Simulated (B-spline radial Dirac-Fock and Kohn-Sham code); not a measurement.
## Photoelectron lines of U⁴⁺ at 1620 eV

System: uranium as U⁴⁺, configuration [Rn] 5f2.

Level of theory: the independent-particle Dirac-Slater model, thresholds from Dirac-Fock; a radial atomic solver. The asymmetry parameter β is from the dipole term alone. Kinetic energies are from the vacuum level. Open shells are spread statistically over j, without multiplet splitting.

The last column is dσ/dΩ = σ/(4π) · [1 + β P₂(cos θ)] at θ = 90° from the polarisation vector of linearly polarised light.

```tsv
subshell	electrons	binding (eV)	kinetic (eV)	σ (kb)	β	dσ/dΩ (kb/sr)
N1 (4s)	2	1496.7	123.3	25.0	1.47	0.522
N2 (4p1/2)	2	1330.2	289.8	22.6	0.58	1.27
N3 (4p3/2)	4	1099.1	520.9	98.6	0.89	4.35
N4 (4d3/2)	4	833.0	787.0	140	0.72	7.14
N5 (4d5/2)	6	790.5	829.5	211	1.00	8.39
N6 (4f5/2)	6	438.7	1181.3	229	0.96	9.50
N7 (4f7/2)	8	428.0	1192.0	291	0.97	11.9
O1 (5s)	2	374.8	1245.2	8.98	1.65	0.123
O2 (5p1/2)	2	308.0	1312.0	8.40	1.42	0.193
O3 (5p3/2)	4	253.8	1366.2	26.9	1.35	0.693
O4 (5d3/2)	4	152.5	1467.5	28.4	1.12	0.994
O5 (5d5/2)	6	144.3	1475.7	41.3	1.31	1.14
O6 (5f5/2)	0.86	45.10	1574.9	2.86	1.09	0.104
O7 (5f7/2)	1.14	44.27	1575.7	3.60	1.09	0.130
P1 (6s)	2	93.16	1526.8	2.09	1.68	0.0264
P2 (6p1/2)	2	70.85	1549.1	1.75	1.50	0.0346
P3 (6p3/2)	4	60.52	1559.5	5.11	1.41	0.120
```

Branching ratios of the spin-orbit partners (statistical value in brackets): 4p 4.36 (2.00), 4d 1.50 (1.50), 4f 1.27 (1.33), 5p 3.21 (2.00), 5d 1.46 (1.50), 5f 1.26 (1.33), 6p 2.92 (2.00).

Run: 13 s of CPU time on 1 thread of Neoverse-N1 (shared host), peak memory 0.49 GiB.

Values without a named source are computed, but for edge energies of neutral atoms, which are taken from tables.
